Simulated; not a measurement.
Values are calculated unless marked as measured or tabulated.
Ionisation ladder of californium, from Cf I to Cf XXII. Each ion is in the ground configuration listed by NIST, and IE = E(next ion) - E(this ion). Code: a radial shooting solver on a logarithmic mesh with Libxc functionals. Model: Dirac Kohn-Sham, relativistic LDA (MacDonald-Vosko exchange, VWN5 correlation), spin-unpolarised, spherical densities, finite nucleus; open shells fill j = l - 1/2 first; Fermi nuclear charge, rms radius 5.84 fm (estimated from 0.836 A^(1/3) + 0.57 fm).

Cf I: configuration [Rn] 5f10 7s2; E (hartree) -32973.7844; IE, Delta-SCF (eV) 6.819; -e(HOMO) (eV) 3.403; HOMO 5f7/2; <r> HOMO (bohr) 1.24; IE, NIST (eV) 6.282; kind exp.; error (eV) +0.538
Cf II: configuration [Rn] 5f10 7s1; E (hartree) -32973.5337; IE, Delta-SCF (eV) 12.514; -e(HOMO) (eV) 9.600; HOMO 7s1/2; <r> HOMO (bohr) 3.56; IE, NIST (eV) 12.0; kind semi-emp.; error (eV) +0.514
Cf III: configuration [Rn] 5f10; E (hartree) -32973.0739; IE, Delta-SCF (eV) 24.684; -e(HOMO) (eV) 17.652; HOMO 5f7/2; <r> HOMO (bohr) 1.21; IE, NIST (eV) 22.4; kind semi-emp.; error (eV) +2.284
Cf IV: configuration [Rn] 5f9; E (hartree) -32972.1667; IE, Delta-SCF (eV) 39.855; -e(HOMO) (eV) 32.011; HOMO 5f7/2; <r> HOMO (bohr) 1.14; IE, NIST (eV) 37.7; kind semi-emp.; error (eV) +2.155
Cf V: configuration [Rn] 5f8; E (hartree) -32970.7021; IE, Delta-SCF (eV) 56.437; -e(HOMO) (eV) 47.932; HOMO 5f7/2; <r> HOMO (bohr) 1.10; IE, NIST (eV) 52; kind theory; error (eV) +4.537
Cf VI: configuration [Rn] 5f7; E (hartree) -32968.6281; IE, Delta-SCF (eV) 74.214; -e(HOMO) (eV) 65.139; HOMO 5f7/2; <r> HOMO (bohr) 1.06; IE, NIST (eV) 75; kind theory; error (eV) -0.786
Cf VII: configuration [Rn] 5f6; E (hartree) -32965.9007; IE, Delta-SCF (eV) 95.245; -e(HOMO) (eV) 85.542; HOMO 5f5/2; <r> HOMO (bohr) 1.01; IE, NIST (eV) 91; kind theory; error (eV) +4.245
Cf VIII: configuration [Rn] 5f5; E (hartree) -32962.4006; IE, Delta-SCF (eV) 115.28; -e(HOMO) (eV) 105.11; HOMO 5f5/2; <r> HOMO (bohr) 0.980; IE, NIST (eV) 113; kind theory; error (eV) +2.4
Cf IX: configuration [Rn] 5f4; E (hartree) -32958.1642; IE, Delta-SCF (eV) 135.26; -e(HOMO) (eV) 124.70; HOMO 6p3/2; <r> HOMO (bohr) 1.45; IE, NIST (eV) 133; kind theory; error (eV) +2.3
Cf X: configuration [Hg] 5f7 6p2; E (hartree) -32953.1936; IE, Delta-SCF (eV) 139.63; -e(HOMO) (eV) 129.25; HOMO 5f7/2; <r> HOMO (bohr) 1.000; IE, NIST (eV) 152; kind theory; error (eV) -12.4
Cf XI: configuration [Hg] 5f6 6p2; E (hartree) -32948.0622; IE, Delta-SCF (eV) 163.35; -e(HOMO) (eV) 152.42; HOMO 5f5/2; <r> HOMO (bohr) 0.960; IE, NIST (eV) 178; kind theory; error (eV) -14.7
Cf XII: configuration [Hg] 5f5 6p2; E (hartree) -32942.0593; IE, Delta-SCF (eV) 185.72; -e(HOMO) (eV) 174.40; HOMO 5f5/2; <r> HOMO (bohr) 0.938; IE, NIST (eV) 201; kind theory; error (eV) -15.3
Cf XIII: configuration [Hg] 5f4 6p2; E (hartree) -32935.2340; IE, Delta-SCF (eV) 208.87; -e(HOMO) (eV) 197.17; HOMO 5f5/2; <r> HOMO (bohr) 0.918; IE, NIST (eV) 225; kind theory; error (eV) -16.1
Cf XIV: configuration [Hg] 5f3 6p2; E (hartree) -32927.5582; IE, Delta-SCF (eV) 239.75; -e(HOMO) (eV) 220.69; HOMO 5f5/2; <r> HOMO (bohr) 0.899; IE, NIST (eV) 247; kind theory; error (eV) -7.2
Cf XV: configuration [Hg] 5f3 6p1; E (hartree) -32918.7474; IE, Delta-SCF (eV) 258.48; -e(HOMO) (eV) 241.35; HOMO 5f5/2; <r> HOMO (bohr) 0.889; IE, NIST (eV) 265; kind theory; error (eV) -6.5
Cf XVI: configuration [Hg] 5f3; E (hartree) -32909.2485; IE, Delta-SCF (eV) 274.92; -e(HOMO) (eV) 262.37; HOMO 5f5/2; <r> HOMO (bohr) 0.879; IE, NIST (eV) 286; kind theory; error (eV) -11.1
Cf XVII: configuration [Hg] 5f2; E (hartree) -32899.1452; IE, Delta-SCF (eV) 300.46; -e(HOMO) (eV) 287.58; HOMO 5f5/2; <r> HOMO (bohr) 0.863; IE, NIST (eV) 310; kind theory; error (eV) -9.5
Cf XVIII: configuration [Hg] 5f1; E (hartree) -32888.1034; IE, Delta-SCF (eV) 326.65; -e(HOMO) (eV) 313.45; HOMO 5f5/2; <r> HOMO (bohr) 0.847; IE, NIST (eV) 334; kind theory; error (eV) -7.4
Cf XIX: configuration [Hg]; E (hartree) -32876.0992; IE, Delta-SCF (eV) 374.24; -e(HOMO) (eV) 363.79; HOMO 6s1/2; <r> HOMO (bohr) 1.08; IE, NIST (eV) 368; kind theory; error (eV) +6.2
Cf XX: configuration [Xe] 4f14 5d10 6s1; E (hartree) -32862.3463; IE, Delta-SCF (eV) 395.14; -e(HOMO) (eV) 384.69; HOMO 6s1/2; <r> HOMO (bohr) 1.07; IE, NIST (eV) 390; kind theory; error (eV) +5.1
Cf XXI: configuration [Xe] 4f14 5d10; E (hartree) -32847.8252; IE, Delta-SCF (eV) 536.49; -e(HOMO) (eV) 521.11; HOMO 5d5/2; <r> HOMO (bohr) 0.726; IE, NIST (eV) 536; kind theory; error (eV) +0.5
Cf XXII: configuration [Xe] 4f14 5d9; E (hartree) -32828.1095; IE, Delta-SCF (eV) 567.54; -e(HOMO) (eV) 551.95; HOMO 5d5/2; <r> HOMO (bohr) 0.719; IE, NIST (eV) 566; kind theory; error (eV) +1.5

Reference values: NIST Atomic Spectra Database (exp. = measured, semi-emp. = semi-empirical, theory = theoretical value adopted there). Errors are taken from the NIST values before rounding. The ionisation energy per charge of the ion left behind rises most, in proportion, at Cf III ([Rn] 5f10), from 6.257 to 8.228 eV. Against the entries that are not theoretical the mean signed error is +7.2 % and the largest +10.2 %. Spin polarisation and multiplet splitting are left out, so open shells lie too high by an amount that depends on their filling.

Beside tabulated values, note that spin-unpolarised runs miss the spin-polarisation part of the exchange energy of open shells.

Cost: 23 timed runs behind this needed 0.16 to 0.22 s of wall time each (median 0.2 s), on one thread (processor not recorded).
